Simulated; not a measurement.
Series MgX2: vertical IE (eV) at several levels, gas phase, relaxed structures. Core potentials for I in the def2 sets, no spin–orbit coupling. A dash marks a value that wasn't run or was left out as unsound. The structures are stationary points that may keep the symmetry of their start. Remarks come from the PBE and PBE0 runs and from stability tests at other levels; not every state was tested. HOMO above LUMO (over both spins in singlets and doublets, within one spin in higher multiplets; at PBE or PBE0), or a gap under 0.15 eV within one spin, warns that the state may not be the lowest or that an electron is smeared out.

```
            species               state             geometry  r2SCAN-D4/def2-TZVP  PBE0-D4/def2-TZVP                                                                                  remarks
              MgBr2  singlet to doublet  r2SCAN-D4/def2-TZVP                10.27              10.45                                gap within one spin near zero at PBE or PBE0 (+1 doublet)
               MgH2  singlet to doublet    PBE0-D4/def2-TZVP                 9.45               9.59                                                                                        –
               MgI2  singlet to doublet  r2SCAN-D4/def2-TZVP                 9.37               9.55  gap within one spin near zero at PBE or PBE0 (+1 doublet), HOMO above LUMO (+1 doublet)
              MgCl2  singlet to doublet    PBE0-D4/def2-TZVP                10.93              11.16                                gap within one spin near zero at PBE or PBE0 (+1 doublet)
   Mg(CN)2 (MgC2N2)  singlet to doublet     PBE0-D4/def2-SVP                11.30              11.78                                                                                        –
   Mg(OH)2 (MgO2H2)  singlet to doublet  r2SCAN-D4/def2-TZVP                 9.82              10.14                                gap within one spin near zero at PBE or PBE0 (+1 doublet)
  Mg(CCH)2 (C4H2Mg)  singlet to doublet      PBE-D4/def2-SVP                 9.23               9.52                                gap within one spin near zero at PBE or PBE0 (+1 doublet)
Mg(SiH3)2 (MgSi2H6)  singlet to doublet  r2SCAN-D4/def2-TZVP                 8.24               8.33                                                                                        –
     MgMe2 (C2H6Mg)  singlet to doublet   B3LYP-D4/def2-TZVP                 8.29               8.45                                                                                        –
Mg(OMe)2 (C2H6MgO2)  singlet to doublet   r2SCAN-D4/def2-SVP                 8.54               8.93                                gap within one spin near zero at PBE or PBE0 (+1 doublet)
Mg(vinyl)2 (C4H6Mg)  singlet to doublet     PBE0-D4/def2-SVP                 8.33               8.59                                                                                        –
```

Question: Estimate the column for PBE-D4/def2-TZVP.

Answer: MgBr2 10.03; MgH2 9.42; MgCl2 10.70; Mg(CN)2 (MgC2N2) 11.05; Mg(OH)2 (MgO2H2) 9.71; Mg(CCH)2 (C4H2Mg) 9.20; Mg(SiH3)2 (MgSi2H6) 8.17; MgMe2 (C2H6Mg) 8.28; Mg(OMe)2 (C2H6MgO2) 8.40; Mg(vinyl)2 (C4H6Mg) 8.26.

Over the 10 species that have every level, the mean is 9.32 at PBE-D4/def2-TZVP, 9.44 at r2SCAN-D4/def2-TZVP, 9.69 at PBE0-D4/def2-TZVP.

Timing: 108 timed runs behind this (inputs of 3 to 11 atoms) took 0.15 to 50 s of wall time each (median 3.6 s), on 4 threads of various AMD EPYC, Arm Neoverse and Intel Xeon processors. Among them: PBE0-D4/def2-TZVP relaxation (2 runs, 3 atoms), 0.55 to 2.5 s each; PBE-D4/def2-SVP relaxation (7 atoms), 2.1 s; B3LYP-D4/def2-TZVP relaxation (9 atoms), 3.7 s; PBE0-D4/def2-TZVP single point (33 runs, 3 to 11 atoms), 0.15 to 50 s each; r2SCAN-D4/def2-TZVP single point (33 runs, 3 to 11 atoms), 0.4 to 35 s each; PBE0-D4/def2-SVP relaxation (2 runs, 5 to 11 atoms), 4.7 to 38 s each. Launch command: `dft run in.yaml --threads 4 --pin off --events-out ev --progress --plain --max-ram 3916MiB`. This isn't a like-for-like benchmark. The hosts were shared, and the program was a development build.
